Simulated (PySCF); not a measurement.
`O=C(O)c1c[c]c(Cl)cc1` [radical] (doublet state). Structure optimised with GFN2-xTB, isolated species. This method treats the open shell by occupation alone, without spin polarisation.

```
atom  x, y, z in Å
O1     2.4408    0.8715   -1.1093
C2     1.9626    0.1017   -0.3145
O3     2.7134   -0.7365    0.4130
C4     0.5134   -0.0169   -0.0417
C5     0.0203   -0.9370    0.8981
C6    -1.3220   -0.9783    1.0851
C7    -2.2279   -0.1936    0.4285
Cl8   -3.9221   -0.3010    0.7172
C9    -1.7382    0.7228   -0.5078
C10   -0.3799    0.8004   -0.7310
H11    3.6504   -0.6149    0.1942
H12    0.7019   -1.5750    1.4371
H13   -2.4308    1.3550   -1.0416
H14    0.0174    1.5014   -1.4496
```

(1) Work out the bond lengths O1=C2, C2–C4, O3–H11, C4–C10, C7–Cl8, C7–C9, C9–C10, C9–H13 in pm.

(2) How far apart are these pairs, which share no bond: O1···O3, C2···C6, C2···H12, C5···H11?

(3) What is the repulsion energy of the bare nuclei, Σ ZA·ZB/RAB?

(4) Where is the centre of mass (commonest isotopes), and what is the radius of gyration?

(5) Give the dihedral angles C7–C9–C10–C4, H12–C5–C6–C7, O1–C2–C4–C10.

## Answers

(1) For O1=C2 the difference vector is (-0.4782, -0.7698, 0.7948) Å, of length 1.2054 Å. O1=C2 120.5; C2–C4 147.9; O3–H11 97.0; C4–C10 139.3; C7–Cl8 172.2; C7–C9 139.9; C9–C10 137.9; C9–H13 107.9 pm.

(2) O1···O3 2.231 Å (2 bonds apart); C2···C6 3.730 Å (3 bonds apart); C2···H12 2.733 Å (3 bonds apart); C5···H11 3.712 Å (4 bonds apart).

(3) 533.58 Eh over 91 pairs, with full nuclear charges and distances in bohr; the largest single term is 31.35 Eh (C7 with Cl8).

(4) Mass 154.990 u; centre at (-0.586, -0.088, 0.148) Å; Rg = √(Σ m r²/M) = 2.579 Å. As Ia + Ib + Ic = 2 Σ m r², the three principal moments sum to 2061.9 u·Å².

(5) C7–C9–C10–C4 0° (synperiplanar); H12–C5–C6–C7 180° (antiperiplanar); O1–C2–C4–C10 0° (synperiplanar). Dihedral signs follow IUPAC: positive where, seen along the central bond, the front bond turns clockwise onto the rear one.

No GFN2-xTB frequencies stand behind this structure, so it isn't proved a minimum.

One conformer stands for the species.

The numbers are calculated, not measured.

Time and hardware: the calculation behind this (14 atoms in its input) needed 75 s on one thread (processor not recorded).
